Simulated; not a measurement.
C₃H₉Sn, that is [SnMe3]- with one electron fewer. Total charge 0; doublet. Geometry PBE0-D4/def2-SVPD, that of the charge -1 singlet; atoms count from 1.

```xyz
13

Sn    0.097    0.730    1.065
C     1.884   -0.082   -0.042
H     2.568    0.725   -0.354
H     1.554   -0.623   -0.947
H     2.454   -0.784    0.589
C    -0.899    1.433   -0.830
H    -0.874    0.631   -1.591
H    -0.386    2.316   -1.246
H    -1.953    1.705   -0.652
C    -0.971   -1.254    1.013
H    -2.046   -1.129    1.224
H    -0.559   -1.955    1.758
H    -0.868   -1.713    0.014
```

In the def2 sets Sn takes a core potential; there is no spin–orbit coupling.

Estimate the Mulliken populations from the PBE0/def2-TZVPD orbitals of the program.


```json
{"atom": "Sn1", "charge (e)": "0.74", "spin (α − β)": "0.70"}
{"atom": "C2", "charge (e)": "-0.93", "spin (α − β)": "0.09"}
{"atom": "H3", "charge (e)": "0.24", "spin (α − β)": "0.00"}
{"atom": "H4", "charge (e)": "0.21", "spin (α − β)": "0.02"}
{"atom": "H5", "charge (e)": "0.24", "spin (α − β)": "0.00"}
{"atom": "C6", "charge (e)": "-0.93", "spin (α − β)": "0.09"}
{"atom": "H7", "charge (e)": "0.21", "spin (α − β)": "0.02"}
{"atom": "H8", "charge (e)": "0.24", "spin (α − β)": "0.00"}
{"atom": "H9", "charge (e)": "0.24", "spin (α − β)": "0.00"}
{"atom": "C10", "charge (e)": "-0.93", "spin (α − β)": "0.09"}
{"atom": "H11", "charge (e)": "0.24", "spin (α − β)": "0.00"}
{"atom": "H12", "charge (e)": "0.24", "spin (α − β)": "0.00"}
{"atom": "H13", "charge (e)": "0.21", "spin (α − β)": "0.02"}
```
Mulliken values depend strongly on the basis. With diffuse functions, as here, like atoms can get unlike values, and bond orders can come out too low or too high.

Where does the spin sit?

Summed by element: Sn 0.70, C 0.26, H 0.05, of 1 unpaired in all. Largest on single atoms: Sn1 0.70, C2 0.09, C6 0.09.

And the Mayer bond orders between heavy atoms (over 0.3)?

Sn1–C2 0.83 (2.25 Å); Sn1–C6 0.83 (2.25 Å); Sn1–C10 0.83 (2.25 Å).
